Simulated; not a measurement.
Reactions of C₃H₆BN, SMILES `BC1C=CN1`.

Isolated molecules relaxed with PBE0-D4/def2-TZVP; ΔE leaves out vibrations. CCSD(T)/CBS adds triple-zeta CCSD(T) − MP2 to the extrapolated MP2 energy (def2 sets, frozen cores). This one scheme is used for every species, atoms too. Open shells (•) are unrestricted, without spin–orbit coupling. Spin–orbit coupling would lower the free atoms: a little for B, C. def2 core potentials past Kr. Bonds to As, Sb, Te are less sure, by a few kJ/mol each and by 10 to 20 or more in all where they break to atoms, as the def2 sets lack core-valence functions. Scalar relativity is left out up to krypton. One conformer a species, not always the lowest. Close contacts that the SMILES don't draw, and that count in the energies: H···B 1.36 Å in `B[As](C)[SiH3]`.

(1) Order these by ΔE at CCSD(T)/CBS, lowest first. (An estimate is asked.)
A. `BC1C=CN1` + `C[AsH][SiH3]` → `B[As](C)[SiH3]` + `C1=CNC1`
B. `BC1C=CN1` + `[SbH2][TeH]` → `[BH2][SbH][TeH]` + `C1=CNC1`
C. `BC1C=CN1` + `CBF` → `BB(C)F` + `C1=CNC1`
D. `BC1C=CN1` + `C[O][AlH][NH2]` → `B[NH][AlH][O]C` + `C1=CNC1`
E. `BC1C=CN1` → B• + 3 C• + 6 H• + N•
F. `BC1C=CN1` → `BNC=C=C`
G. `BC1C=CN1` → `C=C1CBN1`
H. `BC1C=CN1` + `BO` → `BOB` + `C1=CNC1`

Largest T1 diagnostic: 0.015, for `BC1C=CN1`.

Results:

(1) G (-212.3 kJ/mol), F (-139.0 kJ/mol), D (-95.3 kJ/mol), H (-79.0 kJ/mol), A (-14.9 kJ/mol), B (+11.3 kJ/mol), C (+56.9 kJ/mol), E (+4357.3 kJ/mol).

Wall-clock times of runs on species here (5 to 12 atoms): PBE0-D4/def2-TZVP relaxation (14 runs), 3.9 to 83 s each; PBE0-D4/def2-TZVP vibrational analysis (11 runs), 13 s to 3.3 min each. They ran on 2 to 4 threads of various AMD EPYC, Arm Neoverse and Intel Xeon processors (where recorded). Some hosts were shared, so the times are rough. The program was a development build.
